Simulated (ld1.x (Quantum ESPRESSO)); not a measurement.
# gold (Au) PAW: all-electron and pseudo phase curves

| Item | Value |
| --- | --- |
| Element | gold |
| Generator | ld1.x (Quantum ESPRESSO) 7.5 |
| Type | PAW |
| Functional | PW91 |
| Relativity | scalar-relativistic |
| Frozen core | [Kr] 4d10 4f14 |
| Valence charge | 19 |
| Reference configuration | 5s2 5p6 5d10 6s1 6p0 |
| Partial waves | 5s (bound): rcut 1.60, rcutus 1.70 bohr; 6s (bound): rcut 1.60, rcutus 1.70 bohr; 5p (bound): rcut 1.45, rcutus 1.70 bohr; 6p (bound, empty): rcut 1.45, rcutus 1.70 bohr; 5d (bound): rcut 1.55, rcutus 1.85 bohr; 5d channel at 4.5 Ry: rcut 1.55, rcutus 1.85 bohr |
| Local potential | all-electron potential smoothed inside 1.40 bohr (lloc = -1) |
| Core correction | a·sin(br)/r model core, default radius (ld1.x builds one for every PAW set, though the input has nlcc=.false.) |
| Augmentation charge | PSQ, inside the norm-conserving radii |

The phase is arctan(r·u′/u) with u = r·R(r), unwrapped; energies in Ry, scanned from -10 to 5 Ry. A pole is an energy at which the radial function vanishes at the test radius. The pseudo phase is shifted by a multiple of π to meet the all-electron one at the reference energy, and phase errors are pseudo minus all-electron; the curves can meet again beyond the range given. Levels narrower than the energy grid can be missing from the lists of poles.

Problem. For each channel, where are the poles, and over which energies does the pseudopotential scatter like the atom?

Solution.

| channel | radius (bohr) | reference energy (Ry) | poles, all-electron | poles, pseudo | unbroken range about the reference energy with phases within 0.05 rad | phase error 1 Ry above the reference energy (rad) |
| --- | --- | --- | --- | --- | --- | --- |
| s | 2.01 | -0.43 | -7.88 | -7.88 | the whole range | +0.001 |
| p | 2.01 | -0.06 | -4.10 | -4.10 | the whole range | -0.000 |
| d | 2.01 | -0.51 | 0.70 | 0.70 | the whole range | +0.000 |

The ghost test of this file was not conclusive. Its overlap operator is not positive definite in a basis up to 400 Ry (lowest eigenvalue p -0.06, d -0.19), so the file is unfit for use: the generalised eigenproblem breaks down once the basis is large enough, and its test numbers describe a broken file.

Phases in the d channel:

```csv
E (Ry),all-electron,pseudo
-10.00,1.411,1.410
-9.52,1.407,1.406
-9.04,1.402,1.401
-8.56,1.397,1.396
-8.08,1.391,1.391
-7.60,1.385,1.385
-7.12,1.378,1.378
-6.64,1.371,1.370
-6.16,1.362,1.361
-5.68,1.352,1.351
-5.20,1.340,1.339
-4.72,1.325,1.325
-4.24,1.308,1.308
-3.76,1.286,1.286
-3.28,1.256,1.256
-2.80,1.215,1.214
-2.32,1.150,1.149
-1.84,1.032,1.032
-1.36,0.756,0.755
-0.88,-0.113,-0.114
-0.40,-1.088,-1.088
0.08,-1.409,-1.409
0.56,-1.544,-1.544
1.04,-1.622,-1.622
1.52,-1.678,-1.678
2.00,-1.726,-1.726
2.48,-1.772,-1.772
2.96,-1.821,-1.821
3.44,-1.881,-1.881
3.92,-1.958,-1.958
4.40,-2.069,-2.069
4.88,-2.249,-2.249
```

Timing: the calculation behind this took 10 s of wall time on one thread (processor not recorded).
